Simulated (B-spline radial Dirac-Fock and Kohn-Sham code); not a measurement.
X-ray emission lines of Th²⁹⁺

System: Th²⁹⁺, [Kr] 4d10 4f14 5s1.

Level of theory: Dirac-Fock (average of configuration) total-energy differences with a finite nucleus, the Breit interaction including its frequency dependence, and self-energy and vacuum-polarisation corrections; a B-spline atomic structure program. A line energy is the difference of two single-hole energies; the list is a selection of electric-dipole transitions between resolved j subshells. Electron correlation is not included.

```
 line  energy (eV)  wavelength (Å)
 Kβ2'     108750.7         0.11401
Kβ2''     108541.9         0.11423
  Kβ1     105635.7         0.11737
  Kβ3     104848.3         0.11825
  Kα1      93361.1         0.13280
  Kα2      89965.0         0.13781
  Lγ3      19566.8         0.63365
L2-O1      19553.8         0.63407
  Lγ2      19357.9         0.64048
  Lγ1      19039.5         0.65120
  Lβ3      16451.7         0.75362
  Lβ1      16226.2         0.76410
  Lβ7      16157.6         0.76734
  Lβ2      15682.5         0.79059
  Lβ4      15664.4         0.79151
 Lβ15      15643.3         0.79257
   Lη      14531.8         0.85319
  Lα1      12989.7         0.95448
  Lα2      12830.0         0.96636
   Lℓ      11135.6          1.1134
```

Values without a named source are computed, but for edge energies of neutral atoms, which are taken from tables.
